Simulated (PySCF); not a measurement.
**Basis-set dependence of population analyses: `C#CBP`**

Compound: C2H4BP.
Numbering: `[CH:1]#[C:2][BH:3][PH2:4]` (hydrogens: H5 on C1; H6 on B3; H7, H8 on P4)

PBE0 throughout (PySCF), one geometry, spherical d and f functions. One conformer (not necessarily the lowest) at the PBE0-D3(BJ)/def2-SVP geometry, without solvent, vibrations or thermal averaging. Atoms taken as equivalent share a column and are averaged.

Mulliken charges (e):

```csv
basis,functions,C1,C2,B3,P4,H5,H6,H7/H8
pcSseg-0,48,-0.270,-0.280,+0.169,-0.248,+0.293,+0.108,+0.114
6-31G*,68,-0.253,+0.020,-0.070,-0.098,+0.244,+0.040,+0.059
cc-pVDZ,80,-0.182,+0.114,-0.005,-0.055,+0.030,+0.007,+0.045
def2-SVP,80,-0.142,+0.100,-0.075,-0.014,+0.057,+0.020,+0.027
aug-cc-pVDZ,132,+1.082,-0.431,-0.629,-0.874,-0.466,+0.531,+0.393
"6-311+G(2d,p)",140,-0.291,+0.171,-0.118,-0.107,+0.174,+0.025,+0.073
def2-TZVP,154,-0.240,+0.018,-0.020,-0.168,+0.188,+0.046,+0.088
cc-pVTZ,180,-0.041,-0.172,-0.021,-0.054,+0.162,+0.027,+0.049
IGLO-III,189,-0.190,-0.147,+0.146,+0.187,+0.153,-0.037,-0.056
```

IAO charges (e):

| basis | functions | C1 | C2 | B3 | P4 | H5 | H6 | H7/H8 |
| --- | --- | --- | --- | --- | --- | --- | --- | --- |
| pcSseg-0 | 48 | -0.153 | -0.120 | -0.114 | +0.065 | +0.200 | +0.044 | +0.039 |
| 6-31G* | 68 | -0.158 | -0.129 | -0.094 | +0.130 | +0.204 | +0.037 | +0.004 |
| cc-pVDZ | 80 | -0.169 | -0.122 | -0.104 | +0.128 | +0.207 | +0.041 | +0.010 |
| def2-SVP | 80 | -0.162 | -0.120 | -0.107 | +0.140 | +0.201 | +0.037 | +0.006 |
| aug-cc-pVDZ | 132 | -0.178 | -0.121 | -0.101 | +0.121 | +0.211 | +0.042 | +0.013 |
| 6-311+G(2d,p) | 140 | -0.178 | -0.122 | -0.107 | +0.141 | +0.212 | +0.042 | +0.006 |
| def2-TZVP | 154 | -0.177 | -0.122 | -0.107 | +0.142 | +0.212 | +0.042 | +0.005 |
| cc-pVTZ | 180 | -0.176 | -0.123 | -0.104 | +0.132 | +0.212 | +0.042 | +0.009 |
| IGLO-III | 189 | -0.179 | -0.122 | -0.109 | +0.145 | +0.212 | +0.042 | +0.006 |

Q: Which scheme is steadiest as the basis changes?

A: Largest range over the bases for any column: IAO 0.08 e, Mulliken 1.37 e. IAO charges move least and Mulliken charges most, counted in e.

Q: How much do the charges still move between the two largest bases, cc-pVTZ and IGLO-III?

A: At most, over all atoms: Mulliken 0.241 e, IAO 0.013 e.

Q: What do the same runs give for the total energy, the frontier levels and the dipole moment?

A: 
```csv
basis,energy (Eh),HOMO (eV),LUMO (eV),μ (D)
pcSseg-0,-443.8515,-7.40,-2.26,1.60
6-31G*,-444.4519,-7.16,-2.01,1.25
cc-pVDZ,-444.4834,-7.24,-2.15,1.05
def2-SVP,-444.2955,-7.27,-2.20,1.09
aug-cc-pVDZ,-444.4888,-7.35,-2.30,0.97
"6-311+G(2d,p)",-444.5147,-7.36,-2.32,0.99
def2-TZVP,-444.5241,-7.35,-2.29,0.97
cc-pVTZ,-444.5256,-7.34,-2.27,0.98
IGLO-III,-444.5257,-7.33,-2.28,0.94
```

The dipole is fixed by the density alone, so its range of 0.66 D shows that the density itself changes with the basis, not only its division among atoms.

Time and hardware: 9 timed runs behind this (inputs of 8 atoms) took 5.3 to 23 s of wall time each (median 16 s), on one thread of Arm Neoverse N1. For example: PBE0/pcSseg-0 NMR shielding, 5.3 s; PBE0/def2-SVP NMR shielding, 7.6 s; PBE0/cc-pVDZ NMR shielding, 8.6 s; PBE0/6-311+G(2d,p) NMR shielding, 16 s; PBE0/def2-TZVP NMR shielding, 19 s; PBE0/IGLO-III NMR shielding, 23 s. Each time covers all that its run computed. The hosts were shared with other jobs.
